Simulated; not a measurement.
## Nudged elastic band run: B$_{2}$H$_{4}$SSi

input.yaml

```yaml
crystal:
  periodic: [false, false, false]
  atoms:
    - { symbol: B, position_ang: [-0.828233, 0.480266, -0.862043] }
    - { symbol: Si, position_ang: [0.677444, 0.639937, 0.365185] }
    - { symbol: B, position_ang: [0.094121, -1.218204, 0.440645] }
    - { symbol: S, position_ang: [-0.788252, -1.3, -1.126341] }
    - { symbol: H, position_ang: [-1.726358, 1.135479, -1.231296] }
    - { symbol: H, position_ang: [0.726459, 1.537979, 1.501284] }
    - { symbol: H, position_ang: [1.918439, 0.745098, -0.376285] }
    - { symbol: H, position_ang: [0.01858, -2.077655, 1.233049] }
basis:
  gaussian: { orbitals: STO-3G }
hamiltonian:
  xc: r2scan
  dispersion: d4
neb:
  order_check: false
  images: 5
  f_tol: 0.05
  max_iterations: 60
  final_atoms:
    - { symbol: B, position_ang: [-0.00859015, 0.74648126, -1.08727906] }
    - { symbol: Si, position_ang: [0.4950264, 0.56866378, 0.7999338] }
    - { symbol: B, position_ang: [0.29448698, -1.32786853, 0.77117192] }
    - { symbol: S, position_ang: [-0.89434347, -0.92345937, -0.46538465] }
    - { symbol: H, position_ang: [-0.78032401, 1.56655194, -1.39280193] }
    - { symbol: H, position_ang: [-0.30999173, 1.18871201, 1.85911029] }
    - { symbol: H, position_ang: [0.81980988, 0.46382106, -1.85673948] }
    - { symbol: H, position_ang: [0.4761261, -2.34000215, 1.31618711] }
  initial_path:
    images:
      - { positions_ang: [[-0.828233, 0.480266, -0.862043], [0.677444, 0.639937, 0.365185], [0.094121, -1.218204, 0.440645], [-0.788252, -1.3, -1.126341], [-1.726358, 1.135479, -1.231296], [0.726459, 1.537979, 1.501284], [1.918439, 0.745098, -0.376285], [0.01858, -2.077655, 1.233049]] }
      - { positions_ang: [[-0.69364617, 0.52098588, -0.92245308], [0.66472434, 0.56942042, 0.40385789], [0.05637048, -1.26054495, 0.5537806], [-0.83754946, -1.24843538, -1.01229974], [-1.50907276, 1.2894543, -1.29128088], [0.57220213, 1.48302196, 1.52045307], [1.61744872, 0.72564875, -0.5492273], [0.22172273, -2.13665098, 1.24136744]] }
      - { positions_ang: [[-0.55905934, 0.56170576, -0.98286316], [0.65200468, 0.49890384, 0.44253077], [0.01861996, -1.30288589, 0.6669162], [-0.88684692, -1.19687076, -0.89825848], [-1.29178752, 1.4434296, -1.35126575], [0.41794525, 1.42806492, 1.53962214], [1.31645843, 0.7061995, -0.72216959], [0.42486546, -2.19564696, 1.24968588]] }
      - { positions_ang: [[-0.42447251, 0.60242564, -1.04327325], [0.63928502, 0.42838726, 0.48120366], [-0.01913056, -1.34522684, 0.7800518], [-0.93614439, -1.14530615, -0.78421723], [-1.07450227, 1.59740489, -1.41125063], [0.26368838, 1.37310789, 1.55879121], [1.01546815, 0.68675025, -0.89511189], [0.62800819, -2.25464294, 1.25800432]] }
      - { positions_ang: [[-0.28584505, 0.65044418, -1.05794185], [0.59119881, 0.4751461, 0.58744704], [0.08540862, -1.33944073, 0.77709184], [-0.92221075, -1.07135722, -0.6779397], [-0.97644285, 1.58712058, -1.40510107], [0.07246168, 1.3116426, 1.65889757], [0.95024872, 0.61244052, -1.21565442], [0.57738083, -2.28309601, 1.27739858]] }
      - { positions_ang: [[-0.1472176, 0.69846272, -1.07261045], [0.5431126, 0.52190494, 0.69369042], [0.1899478, -1.33365463, 0.77413188], [-0.90827711, -0.9974083, -0.57166217], [-0.87838343, 1.57683626, -1.3989515], [-0.11876502, 1.2501773, 1.75900393], [0.8850293, 0.53813079, -1.53619695], [0.52675346, -2.31154908, 1.29679285]] }
      - { positions_ang: [[-0.00859015, 0.74648126, -1.08727906], [0.4950264, 0.56866378, 0.7999338], [0.29448698, -1.32786853, 0.77117192], [-0.89434347, -0.92345937, -0.46538465], [-0.78032401, 1.56655194, -1.39280193], [-0.30999173, 1.18871201, 1.85911029], [0.81980988, 0.46382106, -1.85673948], [0.4761261, -2.34000215, 1.31618711]] }
```

Command:

```bash
$ dft run input.yaml --threads 1 --pin off --max-ram 2048MiB --backend cpu --events-out ev --progress --plain --runs-dir out
```

Output, in part (warnings, iteration lines, the closing report on the highest movable image, with atoms numbered from 0):

```
NEB end point (image 0): max|allowed force component| = 1.555e-2 eV/Å (the criterion of neb.relax_end_points is 1.000e-2)
NEB end point (image 6): max|allowed force component| = 8.135e-3 eV/Å (the criterion of neb.relax_end_points is 1.000e-2)
NEB iter   1: max|band force component| = 4.575e0 eV/Å  barrier→ = 5.0624 eV  barrier← = 4.6875 eV  Δτ_max = 0.2000 Å  (189 SCF iters)
NEB iter   2: max|band force component| = 1.798e0 eV/Å  barrier→ = 3.3357 eV  barrier← = 2.9608 eV  Δτ_max = 0.1888 Å  (147 SCF iters)
NEB iter   3: max|band force component| = 1.181e0 eV/Å  barrier→ = 2.4740 eV  barrier← = 2.0991 eV  Δτ_max = 0.1832 Å  (135 SCF iters)
NEB iter   4: max|band force component| = 8.890e-1 eV/Å  barrier→ = 2.0368 eV  barrier← = 1.6619 eV  Δτ_max = 0.1834 Å  (134 SCF iters)
NEB iter   5: max|band force component| = 9.961e-1 eV/Å  barrier→ = 1.7179 eV  barrier← = 1.3430 eV  Δτ_max = 0.0941 Å  (132 SCF iters)
NEB iter   6: max|band force component| = 7.103e-1 eV/Å  barrier→ = 1.5897 eV  barrier← = 1.2148 eV  Δτ_max = 0.0960 Å  (132 SCF iters)
NEB iter   7: max|band force component| = 4.485e-1 eV/Å  barrier→ = 1.4864 eV  barrier← = 1.1115 eV  CI = image 3  Δτ_max = 0.1899 Å  (130 SCF iters)
NEB iter   8: max|band force component| = 4.683e-1 eV/Å  barrier→ = 1.5887 eV  barrier← = 1.2138 eV  CI = image 3  Δτ_max = 0.0962 Å  (136 SCF iters)
NEB iter   9: max|band force component| = 2.414e-1 eV/Å  barrier→ = 1.5747 eV  barrier← = 1.1998 eV  CI = image 3  Δτ_max = 0.0965 Å  (125 SCF iters)
NEB iter  10: max|band force component| = 2.285e-1 eV/Å  barrier→ = 1.5729 eV  barrier← = 1.1980 eV  CI = image 3  Δτ_max = 0.0968 Å  (130 SCF iters)
NEB iter  11: max|band force component| = 2.030e-1 eV/Å  barrier→ = 1.5730 eV  barrier← = 1.1981 eV  CI = image 3  Δτ_max = 0.0969 Å  (129 SCF iters)
NEB iter  12: max|band force component| = 1.414e-1 eV/Å  barrier→ = 1.5769 eV  barrier← = 1.2020 eV  CI = image 3  Δτ_max = 0.0970 Å  (133 SCF iters)
NEB iter  13: max|band force component| = 1.474e-1 eV/Å  barrier→ = 1.5819 eV  barrier← = 1.2070 eV  CI = image 3  Δτ_max = 0.0484 Å  (132 SCF iters)
NEB iter  14: max|band force component| = 8.364e-2 eV/Å  barrier→ = 1.5864 eV  barrier← = 1.2115 eV  CI = image 3  Δτ_max = 0.0481 Å  (131 SCF iters)
NEB iter  15: max|band force component| = 1.702e-1 eV/Å  barrier→ = 1.5972 eV  barrier← = 1.2223 eV  CI = image 3  Δτ_max = 0.0240 Å  (131 SCF iters)
NEB iter  16: max|band force component| = 2.142e-1 eV/Å  barrier→ = 1.5967 eV  barrier← = 1.2219 eV  CI = image 3  Δτ_max = 0.0120 Å  (119 SCF iters)
NEB iter  17: max|band force component| = 1.468e-1 eV/Å  barrier→ = 1.5946 eV  barrier← = 1.2197 eV  CI = image 3  Δτ_max = 0.0240 Å  (118 SCF iters)
NEB iter  18: max|band force component| = 5.935e-2 eV/Å  barrier→ = 1.5945 eV  barrier← = 1.2196 eV  CI = image 3  Δτ_max = 0.0121 Å  (128 SCF iters)
NEB iter  19: max|band force component| = 7.079e-2 eV/Å  barrier→ = 1.5942 eV  barrier← = 1.2193 eV  CI = image 3  Δτ_max = 0.0060 Å  (119 SCF iters)
NEB iter  20: max|band force component| = 2.144e-2 eV/Å  barrier→ = 1.5938 eV  barrier← = 1.2190 eV  CI = image 3  Δτ_max = 0.0000 Å  (214 SCF iters)
Total energy: -19899.50711550 eV, -731.2933981243 hartree
Atom 0 at    -0.615748     0.591653    -0.865071 Å, force    -0.010325     0.020711     0.001171 eV/Å
Atom 1 at     0.168184     0.611085     0.826157 Å, force     0.005975    -0.006021    -0.014534 eV/Å
Atom 2 at     0.103390    -1.358687     0.566617 Å, force    -0.018872     0.000119     0.006460 eV/Å
Atom 3 at    -0.685843    -1.322131    -0.998456 Å, force     0.009684     0.001525    -0.002910 eV/Å
Atom 4 at    -0.998515     1.326783    -1.686738 Å, force     0.008080    -0.013648     0.008872 eV/Å
Atom 5 at     0.901502     1.624959     1.575822 Å, force    -0.000487     0.001167    -0.001823 eV/Å
Atom 6 at     0.834602     0.780694    -0.656255 Å, force    -0.003731    -0.007455     0.006581 eV/Å
Atom 7 at     0.384628    -2.311455     1.182122 Å, force     0.009676     0.003602    -0.003816 eV/Å
Dipole moment:     0.150492     0.189594     0.277552 e Å
```

It converged. A vibrational analysis at the climbing image gives one clearly imaginary mode, 528i cm⁻¹: a first-order saddle point. The orbitals stay closed-shell, which can raise the energy where a bond breaks towards radicals; this wasn't checked here. Limits of this set-up: minimal basis.

Final band (atoms are numbered from 1 in the order of the input):

```csv
image,path coordinate (Å),energy (eV),Si2–H7 (Å),B1–H7 (Å)
0,0.00,0.00,1.45,2.80
1,0.62,0.15,1.44,2.60
2,1.23,0.85,1.46,2.12
3,1.85,1.59,1.63,1.48
4,3.03,1.02,2.42,1.18
5,4.21,1.01,2.62,1.17
6,5.39,0.37,2.68,1.17
```

Time of the run: 3.5 min on 1 thread of Arm Neoverse V2 (shared host), peak memory 0.2 GiB.
